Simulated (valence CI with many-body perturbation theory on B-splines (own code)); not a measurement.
Results of a calculation; reference values are marked as such.
Bk⁷⁵⁺: what the settings do

Method: relativistic CI+MBPT: four valence electrons over a frozen Dirac-Fock core [Ar], a basis of 6 s, 6 p, 5 d, 5 f, 1 g functions for each j, with the one-electron correlation potential Σ1 (screened to all orders), the two-electron term Σ2, the three-electron term Σ3, Breit, model QED; selected single and double excitations, second order for the rest, scaled by the run's own slope (own B-spline code, finite nucleus).

No measured spectrum was set against this ion. As an estimate, large intervals hold to a few tenths of a per cent, small ones and those within an open d or f shell to about a per cent. The list stops below the first excitations out of the core. Only levels of the ground parity were solved; by the run's estimate the other parity begins above the list, which can be wrong where configurations are misplaced.

The reference run has the lowest level (3d3/2^4) J=0 and an ionisation energy of 9880.76 eV. Its largest variational space holds 6834 state functions.

Levels are named by their leading jj configuration (3d3/2^4 stands for four electrons in 3d with j = 3/2), which in mixed levels can hold well under half, so a name can repeat and another be missing.

Changed runs:
A. scale of Σ1 1 → 1.1
B. scale of Σ1 1 → 0.9
C. logarithmic knot step 0.27 → 0.2
D. factor on the speed of light 1 → 1.1 (bad on purpose)

Excitation energies of the reference run in cm⁻¹, and shifts in cm⁻¹:

| Level | Reference | A | B | C | D |
| --- | --- | --- | --- | --- | --- |
| (3d3/2^3 3d5/2) J=1 | 1994810 | +493 | -493 | +1.3 | -375069 |
| (3d3/2^3 3d5/2) J=4 | 2112650 | +494 | -494 | +1.3 | -368900 |
| (3d3/2^3 3d5/2) J=2 | 2176500 | +499 | -499 | +1.3 | -375175 |
| (3d3/2^3 3d5/2) J=3 | 2208690 | +499 | -499 | +1.3 | -374312 |
| Ionisation energy (eV) | 9880.76 | +0.28 | -0.28 | +0.0015 | -41.24 |

Time and hardware: 5 timed runs behind this took 14 to 16 s of wall time each (median 14 s), on one thread of Arm Neoverse V2. The hosts were shared with other jobs, which can slow a run.
